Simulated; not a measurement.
Species: the xenon ion Xe3+. Configuration: [Kr] 4d10 5s2 5p3. Method: non-relativistic Kohn-Sham, LDA (Slater exchange, Perdew-Wang correlation), spin-unpolarised, spherical densities, point nucleus; relativity is left out, which matters for an element this heavy; computed with a radial shooting solver on a logarithmic mesh with Libxc functionals.

Unscreened Slater integrals over Kohn-Sham orbitals (eV).

| integral | value |
|---|---|
| F0(5p,5p) | 12.090 |
| F2(5p,5p) | 6.5776 |
| F0(5p,5s) | 12.735 |
| G1(5p,5s) | 8.7107 |
| F0(5p,4d) | 15.039 |
| F2(5p,4d) | 4.3057 |
| G1(5p,4d) | 1.2837 |
| G3(5p,4d) | 1.2327 |
| F0(5p,4p) | 15.233 |
| F2(5p,4p) | 3.8713 |
| G0(5p,4p) | 0.77168 |
| G2(5p,4p) | 0.99732 |
| F0(5s,5s) | 13.532 |
| F0(5s,4d) | 16.558 |
| G2(5s,4d) | 1.7959 |
| F0(5s,4p) | 16.806 |
| G1(5s,4p) | 1.2217 |
| F0(4d,4d) | 28.284 |
| F2(4d,4d) | 14.356 |
| F4(4d,4d) | 9.5531 |
| F0(4d,4p) | 29.742 |
| F2(4d,4p) | 15.223 |
| G1(4d,4p) | 19.387 |
| G3(4d,4p) | 12.066 |
| F0(4p,4p) | 31.462 |
| F2(4p,4p) | 16.524 |

Derived for the open shells (J is the average intra-shell exchange parameter used in DFT+U). 5p: J = F2/5 = 1.316 eV.

The run behind this took 0.1 s of wall time on one thread (processor not recorded).
